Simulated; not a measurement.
Species: Re23+. Configuration: [Kr] 4d10 4f6.

Method: scalar-relativistic Kohn-Sham, PBE, spin-unpolarised, spherical densities, point nucleus; computed with a radial shooting solver on a logarithmic mesh with Libxc functionals.

Energy parts (eV):
total: -448144.91
kinetic: 495973.35
electron-nucleus: -1073423.66
Hartree: 137577.49
exchange-correlation: -8272.10

Orbitals (lengths in bohr, moments of r in powers of bohr; r(90%) holds 90 % of the orbital's charge):
orbital  occ.  eigenvalue (eV)       <r^4>  r(90%)      <r>      <r^2>
1s          2        -72347.01   5.452e-07  0.0329  0.01803  0.0004477
2s          2        -13105.21  0.00008165   0.118  0.07621   0.006875
2p          6        -11521.59  0.00006457   0.111  0.06835   0.005710
3s          2        -3557.208    0.002966   0.289   0.1971    0.04442
3p          6        -3090.106    0.003196   0.295   0.1975    0.04521
3d         10        -2561.960    0.002457   0.277   0.1789    0.03745
4s          2        -1241.086     0.05989   0.609   0.4272     0.2054
4p          6        -1081.707     0.07484   0.645   0.4485     0.2277
4d         10        -883.6197     0.09137   0.682   0.4631     0.2458
4f          6        -665.3694      0.1022   0.706   0.4606     0.2457

The highest occupied level is 4f at -665.37 eV. The density falls to 0.001 e/bohr^3 at r = 1.38 bohr. For comparison, the ionisation energy in NIST's Atomic Spectra Database is 720 eV (theoretical). In exact Kohn-Sham theory the highest level is minus the ionisation energy, but local and semilocal functionals leave it too shallow, through self-interaction and a potential that decays too fast; potentials with the right tail come closer.

Beside tabulated values, note that spin-unpolarised runs miss the spin-polarisation part of the exchange energy of open shells.

Run time: the calculation behind this needed 0.12 s on one thread (processor not recorded).
